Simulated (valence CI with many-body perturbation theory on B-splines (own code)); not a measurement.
**Pa XI: E2, M1 decay**

Computed by configuration interaction combined with many-body perturbation theory (CI+MBPT): three valence electrons over a frozen Dirac-Fock core [Xe] 4f14 5d10, radial functions for each j: 7 s, 7 p, 7 d, 7 f, 4 g, 2 h, with the one-electron correlation potential Σ1 (screened to all orders), the two-electron term Σ2, the three-electron term Σ3, Breit, model QED; selected single and double excitations, second order for the rest, scaled by the run's own slope (own B-spline code, finite nucleus).

No measured levels were compared; by estimate levels hold to about 250 cm⁻¹ or 0.2 % of their energy and the worst to 1 %, as in measured heavy ions of charge 2 to 7; those with d or f electrons hold less well. Excitations out of the core, of the other parity, are not computed and may begin above about 65.8 eV (a cautious bound); beyond it only levels of the ground parity were kept, without lifetimes.

Lines 1 to 27 of 27 in falling wavelength, among levels below 530460 cm⁻¹, chosen from the decays that carry over 1 % of a level's rate. Wavelengths and rates use the calculated energies, so an error of 600 cm⁻¹ moves a line at 157.0 nm by 0.94 % and its rate by three times that or more. Electric multipoles are in the length gauge, E1 and E2 with the static RPA response of the core. S is in atomic units (e²a₀⁴ for E2 and M2, e²a₀⁶ for E3), for M1 in squared Bohr magnetons. Weak lines are less certain than strong ones. Lines between different terms over intervals too small for the method are left out, as are lines whose strength nearly cancels.

Levels are named by their leading jj configuration (3d3/2^4 stands for four electrons in 3d with j = 3/2), which in mixed levels can hold well under half, so a name can repeat and another be missing. Letters in brackets count levels of one name in rising energy.

| λ vac (nm) | Upper | Lower | Type | A (s⁻¹) | S (a.u.) |
| --- | --- | --- | --- | --- | --- |
| 1391 | (5f7/2 6s^2) J=7/2 | (5f5/2 6s^2) J=5/2 | M1 | 4.32e+00 | 3.44e+00 |
| 157.0 | (5f7/2^2 6s) J=13/2 | (5f7/2 6s 6p3/2) J=11/2 | E2 | 8.67e+01 | 1.03e+01 |
| 157.0 | (5f7/2 6s^2) J=7/2 | (6s^2 6p3/2) J=3/2 | E2 | 8.89e+01 | 6.05e+00 |
| 149.2 | (5f5/2 5f7/2 6s) J=11/2 [a] | (5f5/2 6s 6p3/2) J=7/2 [a] | E2 | 8.33e+01 | 6.61e+00 |
| 145.1 | (5f7/2^2 6s) J=13/2 | (5f7/2 6s 6p3/2) J=9/2 [a] | E2 | 1.13e+02 | 9.05e+00 |
| 138.1 | (5f5/2 5f7/2 6s) J=13/2 | (5f5/2 6s 6p3/2) J=9/2 | E2 | 2.47e+02 | 1.55e+01 |
| 123.5 | (5f7/2^2 6s) J=11/2 | (5f7/2 6s 6p3/2) J=7/2 [a] | E2 | 6.71e+01 | 2.06e+00 |
| 115.3 | (5f7/2 6s 6p3/2) J=11/2 | (5f7/2 6s 6p1/2) J=9/2 | M1 | 7.39e+03 | 5.04e+00 |
| 115.3 | (5f7/2 6s 6p3/2) J=11/2 | (5f7/2 6s 6p1/2) J=9/2 | E2 | 2.88e+02 | 6.29e+00 |
| 106.4 | (5f7/2 6s 6p3/2) J=11/2 | (5f7/2 6s 6p1/2) J=7/2 [b] | E2 | 4.43e+02 | 6.48e+00 |
| 100.7 | (5f7/2 6s 6p3/2) J=11/2 | (5f7/2 6s 6p1/2) J=7/2 [a] | E2 | 2.83e+02 | 3.14e+00 |
| 99.50 | (6s^2 6p3/2) J=3/2 | (6s^2 6p1/2) J=1/2 | M1 | 8.85e+03 | 1.29e+00 |
| 99.50 | (6s^2 6p3/2) J=3/2 | (6s^2 6p1/2) J=1/2 | E2 | 1.40e+03 | 4.88e+00 |
| 73.16 | (5f5/2 5f7/2 6s) J=11/2 [a] | (5f7/2 6s 6p1/2) J=7/2 [c] | E2 | 1.59e+02 | 3.56e-01 |
| 68.48 | (5f5/2 5f7/2 6s) J=11/2 [a] | (5f7/2 6s 6p1/2) J=9/2 | E2 | 3.32e+03 | 5.36e+00 |
| 66.48 | (5f7/2^2 6s) J=13/2 | (5f7/2 6s 6p1/2) J=9/2 | E2 | 1.35e+03 | 2.20e+00 |
| 65.24 | (5f5/2 5f7/2 6s) J=11/2 [a] | (5f7/2 6s 6p1/2) J=7/2 [b] | E2 | 8.87e+02 | 1.12e+00 |
| 63.75 | (5f5/2 5f7/2 6s) J=11/2 [b] | (5f7/2 6s 6p1/2) J=7/2 [c] | E2 | 2.57e+03 | 2.90e+00 |
| 63.68 | (5f5/2 6s^2) J=5/2 | (6s^2 6p1/2) J=1/2 | E2 | 5.71e+03 | 3.21e+00 |
| 63.04 | (5f5/2 5f7/2 6s) J=11/2 [a] | (5f7/2 6s 6p1/2) J=7/2 [a] | E2 | 4.88e+02 | 5.21e-01 |
| 61.46 | (5f7/2^2 6s) J=11/2 | (5f7/2 6s 6p1/2) J=7/2 [c] | E2 | 2.62e+03 | 2.46e+00 |
| 58.42 | (5f5/2 5f7/2 6s) J=13/2 | (5f7/2 6s 6p1/2) J=9/2 | E2 | 3.77e+03 | 3.21e+00 |
| 58.13 | (5f7/2^2 6s) J=11/2 | (5f7/2 6s 6p1/2) J=9/2 | E2 | 1.63e+02 | 1.16e-01 |
| 57.65 | (5f5/2 5f7/2 6s) J=11/2 [b] | (5f7/2 6s 6p1/2) J=7/2 [b] | E2 | 8.88e+01 | 6.06e-02 |
| 55.93 | (5f5/2 5f7/2 6s) J=11/2 [b] | (5f7/2 6s 6p1/2) J=7/2 [a] | E2 | 3.64e+02 | 2.13e-01 |
| 55.77 | (5f7/2^2 6s) J=11/2 | (5f7/2 6s 6p1/2) J=7/2 [b] | E2 | 2.55e+02 | 1.47e-01 |
| 54.16 | (5f7/2^2 6s) J=11/2 | (5f7/2 6s 6p1/2) J=7/2 [a] | E2 | 8.47e+02 | 4.23e-01 |

Run time: the run behind this took 3.9 min of wall time on one thread of Intel Xeon at 2.3 GHz. The host was shared, so the time is rough.
